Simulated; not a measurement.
Reactions of C₃H₅NS, SMILES `CC1N=C1S`.

Gas-phase electronic energies from the program, PBE0-D4/def2-TZVP geometries. CCSD(T)/CBS adds triple-zeta CCSD(T) − MP2 to the extrapolated MP2 energy (def2 sets, frozen cores). This one scheme is used for every species, atoms too. No spin–orbit coupling; open shells (•) take unrestricted orbitals. Spin–orbit coupling would lower the free atoms: a little for C, S. Each species was taken in one conformer, which may not be the lowest.

```
                                                     reaction  CCSD(T)/CBS(def2) (kcal/mol)
                          `CC1N=C1S` + NH₃ → `CC1N=C1N` + H₂S                             ?
                                        `CC1N=C1S` → `C#CSCN`                             ?
                                      `CC1N=C1S` → `CC1=NCS1`                         -21.6
`CC1N=C1S` + `C[CH](F)[AlH2]` → `CC[CH](F)[AlH2]` + `SC1=NC1`                             ?
                                    `CC1N=C1S` → `CC1(S)C=N1`                           5.5
                            `CC1N=C1S` + H₂ → `CC1C=N1` + H₂S                          -8.6
                  `CC1N=C1S` + `N=CO` → `C/N=C/O` + `SC1=NC1`                          10.2
                            `CC1N=C1S` + H₂ → `SC1=NC1` + CH₄                         -12.0
                           `CC1N=C1S` → 3 C• + 5 H• + N• + S•                         929.1
                   `CC1N=C1S` → `[CH2]` (triplet) + `SC1=NC1`                         108.3
```

(1) Fill in the missing values. (An estimate is asked.)

Largest T1 diagnostic: 0.014, for `N=CO`.

Answers

(1) The calculation gave: `CC1N=C1S` + NH₃ → `CC1N=C1N` + H₂S: -1.1 kcal/mol; `CC1N=C1S` → `C#CSCN`: +2.4 kcal/mol; `CC1N=C1S` + `C[CH](F)[AlH2]` → `CC[CH](F)[AlH2]` + `SC1=NC1`: +3.7 kcal/mol.

Wall-clock times of runs on species here (2 to 13 atoms): PBE0-D4/def2-TZVP relaxation (16 runs), 0.15 to 56 s each; PBE0-D4/def2-TZVP vibrational analysis (13 runs), 0.15 s to 3.2 min each. They ran on 2 to 4 threads of various AMD EPYC, Arm Neoverse and Intel Xeon processors (where recorded). Some hosts were shared, so the times are rough. The program was a development build.
